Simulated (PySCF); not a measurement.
Several orderings of computed values.

Each SMILES stands for a single optimised conformer of the isolated species, non-relativistic unless stated. Electronic properties by PySCF.

Dipoles, sizes and rotational constants follow the conformer. The torsions of the flexible species, by atom-mapped SMILES:
- `[F:1][C:2]([F:3])=[C:4]([F:5])[C@@H:6]1[CH2:7][C@H:8]([F:9])[SiH2:10]1`: C2–C4–C6–C7 -128°
- `[CH3:1][C:2](=[O:3])[C@H:4]1[CH2:5][Si@H:6]([PH2:7])[CH2:8]1`: C1–C2–C4–C5 127°, H–P7–Si6–C5 92°, H–P7–Si6–C5 -176°
- `[CH3:1][O:2][Si@@H:3]([SH:4])[CH2:5][CH:6]1[CH2:7][CH2:8][CH2:9]1`: C1–O2–Si3–S4 -179°, O2–Si3–C5–C6 -160°, Si3–C5–C6–C7 -70°, H–S4–Si3–O2 -22°
- `[CH:1]#[C:2][C:3]#[C:4][Si@@H:5]([CH2:6][SiH3:7])[SiH2:8][NH2:9]`: C4–Si5–C6–Si7 180°, C4–Si5–Si8–N9 159°, H–N9–Si8–Si5 50°, H–N9–Si8–Si5 -172°
- `[CH2:1]=[CH:2][Si@@H:3]1[CH2:4][C@:5]1([F:6])[C:7]([F:8])([F:9])[F:10]`: C1–C2–Si3–C4 -156°, C4–C5–C7–F8 -166°
- `[F:1][C@@H:2]([C:3]#[C:4][SiH3:5])[CH2:6][C:7]([F:8])([F:9])[F:10]`: F1–C2–C6–C7 167°, C2–C6–C7–F8 66°
- `[F:1]/[CH:2]=[C:3]1\[CH2:4][C@H:5]([C:6]([F:7])([F:8])[F:9])[SiH2:10]1`: C4–C5–C6–F7 65°
- `[O:1]=[C:2]([CH2:3][SiH2:4][OH:5])[c:6]1[cH:7][cH:8][cH:9][s:10]1`: O1–C2–C3–Si4 -67°, C2–C3–Si4–O5 43°, O1–C2–C6–C7 -3°, H–O5–Si4–C3 -11°

The conformers of `F[C@H]1[SiH2]CC=C1C(F)(F)F` and `F[C@@H]1C=C(C(F)(F)F)C[SiH2]1` aren't listed.

**Question.** Rank by dipole moment, lowest first (PBE0/pcSseg-1 at GFN2-xTB geometries).
A. `C1CC(C1)C[Si@H](S)OC`
B. `C=C[Si@@H]1C[C@]1(F)C(F)(F)F`
C. `F[C@@H](C#C[SiH3])CC(F)(F)F`
D. `FC(F)=C(F)[C@@H]1C[C@H](F)[SiH2]1`
E. `C#CC#C[Si@@H](C[SiH3])[SiH2]N`
F. `CC([C@H]1C[Si@@H](C1)P)=O`

**Answer.** C (0.80 D), E (1.24 D), F (2.09 D), D (2.31 D), A (2.77 D), B (3.87 D).

**Question.** Rank by HOMO–LUMO gap, lowest first (PBE0/pcSseg-1 at GFN2-xTB geometries).
A. `FC(F)=C(F)[C@@H]1C[C@H](F)[SiH2]1`
B. `FC(F)([C@H]1C/C([SiH2]1)=C\F)F`
C. `C(C(c1sccc1)=O)[SiH2]O`
D. `F[C@H]1[SiH2]CC=C1C(F)(F)F`
E. `F[C@@H]1C=C(C(F)(F)F)C[SiH2]1`
F. `CO[Si@@H](S)CC1CCC1`
G. `FC(C[C@H](C#C[SiH3])F)(F)F`
H. `CC(=O)[C@H]1C[Si@H](P)C1`

**Answer.** C (5.37 eV), H (6.50 eV), A (6.65 eV), B (6.98 eV), E (7.26 eV), D (7.43 eV), F (7.60 eV), G (7.74 eV).

**Question.** Rank by smallest rotational constant, highest first (GFN2-xTB).
A. `[SiH2]([Si@H](C[SiH3])C#CC#C)N`
B. `O(C)[Si@@H](S)CC1CCC1`
C. `F/C=C1\C[C@H](C(F)(F)F)[SiH2]1`
D. `FC(F)(C[C@H](C#C[SiH3])F)F`
E. `C=C[Si@@H]1C[C@]1(F)C(F)(F)F`

**Answer.** E (0.685 GHz), C (0.571 GHz), B (0.511 GHz), D (0.458 GHz), A (0.345 GHz).

**Question.** By how much do the two ends of that ranking differ?

**Answer.** By 0.340 GHz, between `C=C[Si@@H]1C[C@]1(F)C(F)(F)F` and `C#CC#C[Si@@H](C[SiH3])[SiH2]N`.

**Question.** Rank by HOMO energy, lowest first (PBE0/pcSseg-1 at GFN2-xTB geometries).
A. `C#CC#C[Si@@H](C[SiH3])[SiH2]N`
B. `F[C@@H]1C=C(C(F)(F)F)C[SiH2]1`
C. `F/C=C1\C[C@H](C(F)(F)F)[SiH2]1`
D. `CO[Si@@H](S)CC1CCC1`

**Answer.** B (-8.12 eV), C (-7.64 eV), A (-7.22 eV), D (-7.06 eV).

**Question.** Give the two extremes of that set in hartree.

**Answer.** `F[C@@H]1C=C(C(F)(F)F)C[SiH2]1`: -0.298 Eh; `CO[Si@@H](S)CC1CCC1`: -0.260 Eh.

Run times: 10 timed runs behind this (PBE0/pcSseg-1 NMR shielding; inputs of 16 to 23 atoms) took 65 s to 3.2 min of wall time each (median 72 s), on one thread of various Arm Neoverse and Intel Xeon processors. The hosts were shared with other jobs, which can slow a run.
